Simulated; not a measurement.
All-electron atom: Pm3+ in [Kr] 4d10 4f4 5s1 5p6 5d1 (not the ground configuration).

Calculated with a radial shooting solver on a logarithmic mesh with Libxc functionals: Dirac Kohn-Sham, LDA (Slater exchange, VWN5 correlation), spin-unpolarised, spherical densities, finite nucleus; open shells are shared between the two j in proportion to 2j + 1; Fermi nuclear charge, rms radius 4.962 fm.

Energy parts (eV):
total: -272558.25
kinetic: 294614.41
electron-nucleus: -665066.13
Hartree: 103916.98
exchange-correlation: -6023.51

Orbitals (lengths in bohr, moments of r in powers of bohr):
orbital,occ.,eigenvalue (eV),<1/r>,small-component weight
1s1/2,2,-44965.36,67.36,5.12e-02
2s1/2,2,-7338.270,15.98,1.12e-02
2p1/2,2,-6954.411,15.97,1.13e-02
2p3/2,4,-6394.899,14.29,1.05e-02
3s1/2,2,-1627.822,5.795,3.49e-03
3p1/2,2,-1462.767,5.714,3.44e-03
3p3/2,4,-1350.330,5.292,3.23e-03
3d3/2,4,-1062.165,5.166,3.11e-03
3d5/2,6,-1037.776,5.060,3.05e-03
4s1/2,2,-351.3200,2.420,1.10e-03
4p1/2,2,-288.4548,2.317,1.03e-03
4p3/2,4,-263.6345,2.174,9.60e-04
4d3/2,4,-159.8930,1.958,8.06e-04
4d5/2,6,-155.4557,1.923,7.87e-04
4f5/2,1.71429,-35.7641,1.416,4.56e-04
4f7/2,2.28571,-35.2193,1.403,4.49e-04
5s1/2,1,-72.1630,0.9603,2.54e-04
5p1/2,2,-54.2656,0.8594,2.08e-04
5p3/2,4,-50.4122,0.8111,1.90e-04
5d3/2,0.4,-26.2865,0.5963,1.07e-04
5d5/2,0.6,-25.8674,0.5870,1.04e-04
5f5/2,0,-9.7866,0.2866,3.02e-05
5f7/2,0,-9.7639,0.2860,3.02e-05
6s1/2,0,-22.6435,0.4101,6.07e-05
6p1/2,0,-17.9389,0.3601,4.90e-05
6p3/2,0,-17.1759,0.3463,4.64e-05
6d3/2,0,-10.8550,0.2606,2.96e-05
6d5/2,0,-10.7566,0.2582,2.92e-05

The highest occupied level is 5d5/2 at -25.867 eV. The density falls to 0.001 e/bohr^3 at r = 3.57 bohr. The electron density at the nucleus is 4.905e+05 e/bohr^3.

Run time: the calculation behind this needed 0.2 s of wall time on one thread (processor not recorded).
